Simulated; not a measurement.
Reaction (ligand exchange at a B–C bond): `C=CCB(Cl)Cl` + `O[SiH3]` → `[SiH3]OB(Cl)Cl` + `C=CC`

Calculated with an electronic-structure code (gas phase, PBE0-D4/def2-TZVP geometries, no zero-point term in ΔE). CCSD(T)/CBS adds triple-zeta CCSD(T) − MP2 to the extrapolated MP2 energy (def2 sets, frozen cores). Functionals use def2-TZVPP. Each species was taken in one conformer, which may not be the lowest.

```tsv
species	r2SCANh energy (Eh)
`C=CCB(Cl)Cl`	-1062.56698
`O[SiH3]`	-367.12516
`[SiH3]OB(Cl)Cl`	-1311.87480
`C=CC`	-117.86650
```

(1) Work out ΔE.

(2) What do rigid-rotor, harmonic-oscillator terms from PBE0-D4/def2-TZVP frequencies (298.15 K, 1 bar) make of the CCSD(T)/CBS value? (Estimate.)

Largest T1 diagnostic among the species: 0.012.

## Answers

(1) ΔE = (-1311.87480) + (-117.86650) − (-1062.56698) − (-367.12516) = -0.04916 Eh = -30.8 kcal/mol. CCSD(T)/CBS gives -29.8 kcal/mol.

(2) Computed: ΔZPE = +0.5 kcal/mol, ΔH = -29.3 kcal/mol, ΔS = -4 J/(mol·K), ΔG = -29.0 kcal/mol. Modes under 50 cm⁻¹ make the entropy rough.

In def2-TZVPP, CCSD(T) changes the Hartree–Fock value by +4.3 kcal/mol (the triples alone add +0.6 kcal/mol) and MP2 changes it by +5.0 kcal/mol. At CCSD(T), def2-SVP lies −4.2 kcal/mol from the extrapolated value and def2-TZVPP −0.3 kcal/mol. From BLYP to BHLYP (50 % exact exchange), in def2-TZVPP and without D4, ΔE moves by −1.3 kcal/mol.

Wall-clock times of runs on species here (6 to 11 atoms): CCSD(T)/def2-SVP single point (4 runs), 0.4 to 7 s each; PBE0-D4/def2-TZVPP single point (4 runs), 1 to 3.7 s each; CCSD(T)/def2-TZVPP single point (4 runs), 5.5 s to 3.9 min each; PBE0-D4/def2-TZVP vibrational analysis (4 runs), 22 s to 3.2 min each. They ran on 2 to 4 threads of Arm Neoverse V2 (where recorded). Some hosts were shared, so the times are rough. The program was a development build.
